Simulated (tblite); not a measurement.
Species: C6H8GeN2O.
Geometry (GFN2-xTB, Å), atoms numbered from 1 in this order:
```
atom  x, y, z in Å
C1    -2.672   -1.263    0.997
C2    -2.175   -0.224    0.334
C3    -0.770   -0.014    0.068
C4     0.305   -0.809    0.421
N5     1.427   -0.223   -0.042
Ge6    3.247   -0.541    0.047
N7     1.152    0.910   -0.675
C8    -0.167    1.074   -0.633
C9    -0.817    2.220   -1.250
O10   -0.268    3.113   -1.841
H11   -2.044   -2.043    1.391
H12   -3.729   -1.367    1.167
H13   -2.843    0.537   -0.046
H14    0.355   -1.736    0.958
H15    3.739    0.104    1.300
H16    3.767    0.085   -1.189
H17    3.406   -2.028    0.116
H18   -1.921    2.212   -1.133
```

Computed with GFN2-xTB (tblite): harmonic, unscaled wavenumbers at the GFN2-xTB geometry, gas phase. The method is semi-empirical: single wavenumbers can be off by several per cent or more. Modes of hydrogen on germanium can be 10 to 20 % off. One conformer, not necessarily the lowest. The optimisation stopped once no atom felt more than 0.01 eV/Å.

Lowest wavenumbers of the output (negative numbers stand for imaginary wavenumbers):
```
mode    cm-1
  1     -32.4
  2      45.9
  3      84.5
  4      89.5
  5      96.7
  6     147.1
  7     182.2
  8     251.1
```

**Question.** Is this structure a minimum?

**Answer.** Not by this Hessian. 1 mode is imaginary beyond 20i (32i cm⁻¹), so at this level the point lies at or near a first-order saddle. The curvature is small, so loose convergence or finite differences may be the whole cause.

**Question.** Which atoms move in the imaginary mode?

**Answer.** 32i: H15 (Ge–H hydrogen) 34 %, H16 (Ge–H hydrogen) 29 %, H17 (Ge–H hydrogen) 27 %. These are shares of the mass-weighted motion.

**Question.** What is the remedy?

**Answer.** Step along that mode in both directions, optimise again with tighter thresholds and repeat the frequencies. The zero-point energy of this point (75.8 kcal/mol) counts the 47 real modes alone, and thermal corrections from it aren't those of a minimum.
